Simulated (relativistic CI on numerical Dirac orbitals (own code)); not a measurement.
Sensitivity of the levels of Db78+ to α and to the nuclear radius

These numbers are calculated, not measured: Dirac-Coulomb-Breit CI, orbitals from a KLI potential per configuration, derivatives by finite differences, unscaled Slater integrals, QED left out (own radial code, finite nucleus).

Configurations in the expansion (outside the closed core [Ne]): 3s2 3p6 3d9, 3s2 3p5 3d10, 3s 3p6 3d10, 3s2 3p6 3d8 4s, 3s2 3p6 3d8 4p, 3s2 3p6 3d8 4d, 3s2 3p4 3d10 4s, 3s2 3p5 3d9 4s. Levels of other configurations are missing.

With x = (α/α₀)² − 1 an excitation energy changes as ω = ω₀ + qx; K = 2q/ω₀ is the relative enhancement. Terms are leading LS components, so labels can repeat. The field-shift factor is F = δν/δ⟨r²⟩ for the transition from the lowest level.

Lowest level 3s2 3p6 3d9 2D_5/2.

| Level | ω₀ (cm⁻¹) | q (cm⁻¹) | K | F (GHz/fm²) |
| --- | --- | --- | --- | --- |
| 3s2 3p6 3d9 2D_3/2 | 2840509 | 2.956e+06 | 2.08 | 494 |
| 3s2 3p5 3d10 2P°_3/2 | 7882631 | 3.453e+06 | 0.876 | 964 |
| 3s2 3p5 3d10 2P°_1/2 | 23187241 | 2.829e+07 | 2.44 | -27200 |
| 3s 3p6 3d10 2S_1/2 | 26788595 | 2.935e+07 | 2.19 | -162000 |
| 3s2 3p6 3d8 4s 4F_9/2 | 28972973 | -1.142e+07 | -0.789 | 61000 |
| 3s2 3p6 3d8 4s 2F_7/2 | 29017334 | -1.14e+07 | -0.786 | 60900 |
| 3s2 3p6 3d8 4s 2D_5/2 | 29105196 | -1.14e+07 | -0.783 | 60900 |
| 3s2 3p6 3d8 4s 2D_3/2 | 29128964 | -1.139e+07 | -0.782 | 60900 |
| 3s2 3p6 3d8 4s 2S_1/2 | 29390483 | -1.135e+07 | -0.772 | 60900 |
| 3s2 3p6 3d8 4p 4D°_7/2 | 30477419 | -1.096e+07 | -0.719 | 12600 |
| 3s2 3p6 3d8 4p 2G°_9/2 | 30494961 | -1.097e+07 | -0.719 | 12500 |
| 3s2 3p6 3d8 4p 2P°_3/2 | 30607684 | -1.095e+07 | -0.715 | 12600 |
| 3s2 3p6 3d8 4p 2F°_5/2 | 30617312 | -1.095e+07 | -0.715 | 12600 |
| 3s2 3p6 3d8 4p 2P°_1/2 | 30899514 | -1.092e+07 | -0.707 | 12600 |
| 3s2 3p6 3d8 4s 4F_7/2 | 31812942 | -8.438e+06 | -0.53 | 61400 |
| 3s2 3p6 3d8 4s 4F_5/2 | 31827605 | -8.428e+06 | -0.53 | 61400 |
| 3s2 3p6 3d8 4s 4P_5/2 | 31940240 | -8.428e+06 | -0.528 | 61400 |
| 3s2 3p6 3d8 4s 4P_3/2 | 31953771 | -8.42e+06 | -0.527 | 61400 |
| 3s2 3p6 3d8 4s 2G_9/2 | 31985334 | -8.459e+06 | -0.529 | 61400 |
| 3s2 3p6 3d8 4s 2G_7/2 | 32000129 | -8.446e+06 | -0.528 | 61400 |
| 3s2 3p6 3d8 4s 4P_3/2 | 32017629 | -8.402e+06 | -0.525 | 61400 |
| 3s2 3p6 3d8 4s 2P_1/2 | 32046381 | -8.39e+06 | -0.524 | 61400 |
| 3s2 3p6 3d8 4p 4G°_7/2 | 33314331 | -7.994e+06 | -0.48 | 13000 |

At this charge energies of transitions that change n are usually good to better than 1 %, and those within a shell (Δn = 0) to a few per cent.
